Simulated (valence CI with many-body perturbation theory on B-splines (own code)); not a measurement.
# Ts¹¹²⁺: key properties

Computed by relativistic CI+MBPT: three valence electrons over a frozen Dirac-Fock core [He], radial functions for each j: 9 s, 9 p, 8 d, 6 f, 3 g, 1 h, with the one-electron correlation potential Σ1 (screened to all orders), the two-electron term Σ2, the three-electron term Σ3, Breit, model QED; selected single and double excitations, second order for the rest, scaled by the run's own slope (own B-spline code, finite nucleus).

The last digits are not significant, and no measured levels were compared; by estimate large intervals hold to a few tenths of a per cent, small ones and those within an open d or f shell to about a per cent. The start configuration was taken from a lighter ion of the sequence.

Levels are named by their leading jj configuration (3d3/2^4 stands for four electrons in 3d with j = 3/2), which in mixed levels can hold well under half, so a name can repeat and another be missing.

Rates and lifetimes use the calculated energies. Strong lines usually hold to 10 to 20 %, long lifetimes can be off by a factor of two.

Problem. What is the ground level?

Solution. (2s^2 2p1/2) J=1/2, composition 100 % 2s²2p ²P°, g = 0.503.

Problem. What is the ionisation energy?

Solution. 60758 eV.

Problem. What are the static dipole polarisabilities of the lowest levels?

Solution. (2s^2 2p1/2) J=1/2 1.45e-05 bohr³, of which the core gives 1.65e-08.

Problem. Name the longest-lived excited levels whose lifetime is computed, and their main decay.

Solution. (2s 2p1/2^2) J=1/2 at 427 eV lives 43.7 ps, mostly by E1 to (2s^2 2p1/2) J=1/2; (2s 2p1/2 2p3/2) J=5/2 at 15004 eV lives 1.13 ps, mostly by E2 to (2s 2p1/2^2) J=1/2.

Problem. Among levels below 41993 eV, which E1 lines absorb most strongly from the ground level?

Solution. to (2s 2p1/2 2p3/2) J=3/2 at 0.08171 nm, f = 0.438; to (2s^2 3d3/2) J=3/2 at 0.03084 nm, f = 0.347; to (2s 2p1/2 2p3/2) J=1/2 at 0.08167 nm, f = 0.224.

Time and hardware: the run behind this took 8.8 s (wall time) on one thread of Arm Neoverse V2. The host was shared with other jobs, which can slow a run.
